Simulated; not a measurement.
Q: Species: neutral neptunium. Configuration: [Rn] 5f4 6d0.5 7s2 7p0.5 (fractional occupations, a model configuration). Method: Dirac Kohn-Sham, PBE, spin-unpolarised, spherical densities, point nucleus; open shells fill j = l - 1/2 first; computed with a radial shooting solver on a logarithmic mesh with Libxc functionals. Some entries of the table are withheld. Estimate them.

| orbital | occ. | eigenvalue (eV) | r(max) (bohr) |
|---|---|---|---|
| 1s1/2 | 2 | (1) | 0.007950 |
| 2s1/2 | 2 | -22304.21 | 0.04771 |
| 2p1/2 | 2 | -21507.71 | 0.03396 |
| 2p3/2 | 4 | -17465.55 | 0.04303 |
| 3s1/2 | 2 | -5650.946 | 0.1348 |
| 3p1/2 | 2 | -5290.357 | 0.1247 |
| 3p3/2 | 4 | -4356.258 | 0.1427 |
| 3d3/2 | 4 | -3790.549 | 0.1097 |
| 3d5/2 | 6 | -3602.314 | 0.1144 |
| 4s1/2 | 2 | -1450.353 | 0.2998 |
| 4p1/2 | 2 | -1287.634 | 0.2957 |
| 4p3/2 | 4 | -1042.774 | 0.3305 |
| 4d3/2 | 4 | -785.2417 | 0.3181 |
| 4d5/2 | 6 | -740.3931 | 0.3281 |
| 4f5/2 | 6 | -401.8136 | (2) |
| 4f7/2 | 8 | -390.0172 | (3) |
| 5s1/2 | 2 | -324.8344 | 0.6215 |
| 5p1/2 | 2 | -261.2641 | 0.6391 |
| 5p3/2 | 4 | -202.5937 | 0.7111 |
| 5d3/2 | 4 | -109.8536 | 0.7666 |
| 5d5/2 | 6 | -101.1355 | 0.7901 |
| 6s1/2 | 2 | -50.4471 | 1.320 |
| 6p1/2 | 2 | -32.0049 | 1.440 |
| 6p3/2 | 4 | -22.4196 | 1.635 |
| 5f5/2 | 4 | -5.3669 | 1.012 |
| 7s1/2 | 2 | -4.7725 | 3.391 |
| 5f7/2 | 0 | -4.4088 | 1.033 |
| 6d3/2 | 0.5 | -3.1973 | 2.270 |
| 6d5/2 | 0 | -2.6504 | 2.396 |
| 7p1/2 | 0.5 | -1.9378 | 4.283 |
| 7p3/2 | 0 | -1.2884 | 4.992 |

A: 
(1) 1s1/2 eigenvalue (eV): -118939.4
(2) 4f5/2 r(max) (bohr): 0.2784
(3) 4f7/2 r(max) (bohr): 0.2827

Timing: the calculation behind this took 0.2 s of wall time on one thread (processor not recorded).
